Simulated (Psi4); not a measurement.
Psi4 was given this input:
```
memory 2 GB

molecule mol {
0 1
O     1.206726    0.366445    0.006425
C     0.012482    0.452287    0.003270
H    -0.488522    1.441926    0.008759
C    -0.943930   -0.697041   -0.007958
H    -0.410360   -1.643669   -0.013036
H    -1.585889   -0.636922    0.869088
H    -1.580345   -0.624370   -0.888089
}

set {
  basis def2-svpd
  reference rks
}

energy('b3lyp')
print_variables()
```

### Question
What dipole moment does B3LYP/def2-SVPD run with Psi4 give?

### Answer
2.90 D

### Question
Estimate the nuclear repulsion energy that B3LYP/def2-SVPD returns for this input.

### Answer
70.0715 Eh
